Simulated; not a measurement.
Species: the astatine ion At2+. Configuration: [Hg] 6p3.

Method: Dirac Kohn-Sham, PBE, spin-unpolarised, spherical densities, finite nucleus; open shells fill j = l - 1/2 first; Fermi nuclear charge, rms radius 5.5391 fm; computed with a radial shooting solver on a logarithmic mesh with Libxc functionals.

Energy parts (eV):
part                       energy
total                  -623646.33
kinetic                 735252.20
electron-nucleus      -1584402.77
Hartree                 236797.65
exchange-correlation    -11293.41

Orbitals (lengths in bohr, moments of r in powers of bohr):
orbital  occ.  eigenvalue (eV)       <r^4>   <1/r>
1s1/2       2        -95689.64   2.957e-07   107.1
2s1/2       2        -17347.50  0.00004170   26.67
2p1/2       2        -16692.19  0.00002434   26.64
2p3/2       4        -14092.49  0.00004102   20.80
3s1/2       2        -4245.811    0.001496   9.767
3p1/2       2        -3946.905    0.001286   9.680
3p3/2       4        -3360.869    0.001886   8.149
3d3/2       4        -2870.975    0.001222   8.051
3d5/2       6        -2747.725    0.001368   7.719
4s1/2       2        -1013.802     0.03197   4.162
4p1/2       2        -882.2478     0.03331   4.054
4p3/2       4        -735.9019     0.04773   3.526
4d3/2       4        -521.8704     0.05335   3.334
4d5/2       6        -494.5751     0.05924   3.218
4f5/2       6        -215.6990     0.07884   2.906
4f7/2       8        -209.2043     0.08329   2.862
5s1/2       2        -203.9127      0.6935   1.769
5p1/2       2        -156.8656      0.8967   1.652
5p3/2       4        -127.0586       1.330   1.458
5d3/2       4         -60.0061       3.075   1.199
5d5/2       6         -56.0763       3.518   1.156
6s1/2       2         -36.5377       23.60  0.6859
6p1/2       2         -25.3586       44.11  0.5856
6p3/2       1         -21.6407       67.61  0.5184

The highest occupied level is 6p3/2 at -21.641 eV. The density falls to 0.001 e/bohr^3 at r = 3.98 bohr.

The run behind this took 0.14 s of wall time on one thread (processor not recorded).
